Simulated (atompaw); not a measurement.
# Logarithmic derivatives: Cf, PAW (atompaw)

californium (Cf), PAW, made with atompaw 4.2.0.5 (LDA (PW92), scalar-relativistic). Core [Xe] 4f14 5d10, reference 5f10 6s2 6p6 6d0 7s2 7p0. Waves: 6s (bound): rc 1.45 bohr; 7s (bound): rc 3.00 bohr; 6p (bound): rc 1.80 bohr; 7p (bound, empty): rc 2.65 bohr; 6d (bound, empty): rc 3.00 bohr; 6d channel at 2.2 Ry: rc 3.00 bohr; 5f (bound): rc 1.60 bohr; 5f channel at 4.05 Ry: rc 1.60 bohr. Local part: bessel scheme, radius 2.80 bohr. Core correction: smooth core density matched at 2.45 bohr. Augmentation charge: sinc compensation charge, radius 2.90 bohr; PAW radius 3.00 bohr; waves and projectors: custom rrkj vanderbiltortho.

The phase is arctan(r·u′/u) with u = r·R(r), unwrapped; energies in Ry, scanned from -6 to 5 Ry. A pole is an energy at which the radial function vanishes at the test radius. The pseudo phase is shifted by a multiple of π to meet the all-electron one at the reference energy, and phase errors are pseudo minus all-electron; the curves can meet again beyond the range given. Levels narrower than the energy grid can be missing from the lists of poles.

Question: For each channel, where are the poles, and over which energies does the pseudopotential scatter like the atom?

Answer:

```csv
channel,radius (bohr),reference energy (Ry),"poles, all-electron","poles, pseudo",unbroken range about the reference energy with phases within 0.05 rad,phase error 1 Ry above the reference energy (rad)
s,3.01,-0.31,"-4.13, 2.00","-4.13, 1.80",below 2.8,-0.012
p,3.01,-0.07,"-1.63, 3.86","-1.63, 4.07",the whole range,+0.009
d,3.01,-0.07,0.89,0.89,below 3.2,-0.001
f,3.01,-0.31,"-0.25, 3.83","-0.25, 3.84",below 1.3,+0.013
```

Phases in the s channel:

```json
{"E (Ry)": "-6.00", "all-electron": "1.421", "pseudo": "1.420"}
{"E (Ry)": "-5.52", "all-electron": "1.413", "pseudo": "1.411"}
{"E (Ry)": "-5.04", "all-electron": "1.401", "pseudo": "1.400"}
{"E (Ry)": "-4.56", "all-electron": "1.379", "pseudo": "1.378"}
{"E (Ry)": "-4.08", "all-electron": "-1.672", "pseudo": "-1.673"}
{"E (Ry)": "-3.60", "all-electron": "-1.754", "pseudo": "-1.756"}
{"E (Ry)": "-3.12", "all-electron": "-1.779", "pseudo": "-1.781"}
{"E (Ry)": "-2.64", "all-electron": "-1.807", "pseudo": "-1.809"}
{"E (Ry)": "-2.16", "all-electron": "-1.844", "pseudo": "-1.846"}
{"E (Ry)": "-1.68", "all-electron": "-1.900", "pseudo": "-1.903"}
{"E (Ry)": "-1.20", "all-electron": "-2.001", "pseudo": "-2.004"}
{"E (Ry)": "-0.72", "all-electron": "-2.231", "pseudo": "-2.232"}
{"E (Ry)": "-0.24", "all-electron": "-2.984", "pseudo": "-2.985"}
{"E (Ry)": "0.24", "all-electron": "-4.092", "pseudo": "-4.101"}
{"E (Ry)": "0.72", "all-electron": "-4.458", "pseudo": "-4.471"}
{"E (Ry)": "1.20", "all-electron": "-4.599", "pseudo": "-4.614"}
{"E (Ry)": "1.68", "all-electron": "-4.676", "pseudo": "-4.696"}
{"E (Ry)": "2.16", "all-electron": "-4.729", "pseudo": "-4.758"}
{"E (Ry)": "2.64", "all-electron": "-4.772", "pseudo": "-4.816"}
{"E (Ry)": "3.12", "all-electron": "-4.815", "pseudo": "-4.889"}
{"E (Ry)": "3.60", "all-electron": "-4.865", "pseudo": "-5.014"}
{"E (Ry)": "4.08", "all-electron": "-4.934", "pseudo": "-5.354"}
{"E (Ry)": "4.56", "all-electron": "-5.056", "pseudo": "-6.697"}
```

Cost: the atompaw run behind this took 18 s on one thread (processor not recorded).
